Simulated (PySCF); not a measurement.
I$_{2}$Zn, charge -1, doublet, at a GFN2-xTB geometry (such geometries of metal compounds can be far from the true shape) (a state made from the parent by changing its charge; the spin is typed, not shown lowest) (core potentials on I). Base run: DF-M062X/def2-TZVPD (PySCF).

PySCF was given this input:
```python
from pyscf import gto, scf, dft
import numpy

mol = gto.M(
    atom='''
Zn   -1.20083189   -0.31108621   -0.27389433
I     0.17421088    1.99842116   -1.36602406
I     0.50550528   -1.82233463    1.52105858
''',
    basis='def2-tzvpd',
    ecp={'I': 'def2-tzvpd'},
    charge=-1,
    spin=1,
    verbose=4,
)
print('smallest overlap eigenvalue', numpy.linalg.eigvalsh(mol.intor('int1e_ovlp'))[0])

mf = dft.UKS(mol)
mf.xc = 'm062x'
mf = mf.density_fit(auxbasis='def2-universal-jkfit')
mf.kernel()
```

Variants of this job, named by their change:

```json
[
 {"change": "base", "ΔE vs base (µEh)": "0.0", "basis functions": "169", "orbitals kept": "169", "SCF cycles": "15", "outcome": "converged"},
 {"change": "cart = on", "ΔE vs base (µEh)": "-6891", "basis functions": "196", "orbitals kept": "196", "SCF cycles": "15", "outcome": "converged"},
 {"change": "remove_linear_dep_ threshold = 1e-3", "ΔE vs base (µEh)": "0.0", "basis functions": "169", "orbitals kept": "169", "SCF cycles": "15", "outcome": "converged"},
 {"change": "remove_linear_dep_ threshold = 1e-5", "ΔE vs base (µEh)": "0.0", "basis functions": "169", "orbitals kept": "169", "SCF cycles": "15", "outcome": "converged"},
 {"change": "remove_linear_dep_ threshold = 1e-8", "ΔE vs base (µEh)": "0.0", "basis functions": "169", "orbitals kept": "169", "SCF cycles": "15", "outcome": "converged"},
 {"change": "remove_linear_dep_ threshold = 1e-4", "ΔE vs base (µEh)": "0.0", "basis functions": "169", "orbitals kept": "169", "SCF cycles": "15", "outcome": "converged"},
 {"change": "remove_linear_dep_ threshold = 1e-6", "ΔE vs base (µEh)": "0.0", "basis functions": "169", "orbitals kept": "169", "SCF cycles": "15", "outcome": "converged"},
 {"change": "remove_linear_dep_ threshold = 1e-2", "ΔE vs base (µEh)": "-", "basis functions": "169", "orbitals kept": "-", "SCF cycles": "50", "outcome": "not converged"}
]
```

Open shells are given as the SCF converged; they aren't shown to be the lowest states, and a large step between rows can be another state.
